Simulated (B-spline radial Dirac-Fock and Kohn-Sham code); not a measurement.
# Binding energies of Fm³⁹⁺

System: Fm³⁹⁺, [Kr] 4d10 4f14 5s1; nuclear rms radius 5.8852 fm (A = 257).

Model: ΔSCF Dirac-Fock with Breit, self-energy and vacuum polarisation, finite nucleus, configuration average. Program: a B-spline atomic structure program. The model has no electron correlation. Energies are counted from the vacuum level. Subshells whose hole state is unreliable or did not converge are left out.

All terms are in eV, carry their sign (relaxation lowers the binding energy) and add up to the binding energy; ⟨r⟩ is the mean radius of the orbital in the initial state.

| subshell | −ε (Koopmans) | relaxation | Breit | QED | binding energy | ⟨r⟩ (bohr) |
| --- | --- | --- | --- | --- | --- | --- |
| K (1s) | 144415.1 | -92.92 | -644.35 | -346.40 | 143331.5 | 0.012 |
| L1 (2s) | 29164.4 | -48.37 | -84.22 | -60.78 | 28971.0 | 0.049 |
| L2 (2p1/2) | 28234.4 | -54.27 | -139.50 | -7.57 | 28033.0 | 0.040 |
| L3 (2p3/2) | 22376.4 | -46.55 | -69.24 | -8.60 | 22252.1 | 0.051 |
| M1 (3s) | 8615.8 | -21.64 | -17.97 | -14.33 | 8561.9 | 0.129 |
| M2 (3p1/2) | 8190.6 | -22.80 | -29.71 | -2.28 | ? | 0.121 |
| M3 (3p3/2) | 6793.4 | -18.89 | -14.07 | -2.47 | 6758.0 | 0.141 |
| M4 (3d3/2) | 6140.8 | -22.51 | -13.18 | 0.84 | 6106.0 | 0.121 |
| M5 (3d5/2) | 5873.5 | -21.26 | -9.00 | 0.20 | 5843.5 | 0.127 |
| N2 (4p1/2) | 3061.4 | -4.99 | -8.05 | -0.59 | 3047.8 | 0.273 |
| N3 (4p3/2) | 2667.8 | -3.59 | -3.58 | -0.68 | 2659.9 | 0.308 |
| N4 (4d3/2) | 2357.2 | -4.03 | -3.03 | 0.22 | 2350.3 | 0.300 |
| N5 (4d5/2) | 2285.7 | -3.62 | -1.95 | 0.05 | 2280.1 | 0.310 |
| N6 (4f5/2) | 1880.6 | -4.57 | -1.01 | 0.22 | 1875.2 | 0.289 |
| N7 (4f7/2) | 1860.5 | -4.33 | -0.50 | 0.15 | 1855.8 | 0.294 |
| O1 (5s) | 1599.1 | -0.49 | -1.77 | -1.38 | 1595.5 | 0.520 |

Problem. Which binding energy belongs in the row of M2 (3p1/2)?

Solution. 8135.9 eV, the sum of the terms in that row (to rounding).

For the deepest level, K (1s), the Breit terms make up -0.450 % of the binding energy, QED -0.242 % and orbital relaxation -0.065 %.

Going to the tabulated ground configuration of the next ion removes an electron from O1 (5s), computed at 1595.5 eV. NIST lists 1600 ± 80 eV as the ionisation energy of this species (theoretical), +4.52 eV from the computed value, within the stated uncertainty.
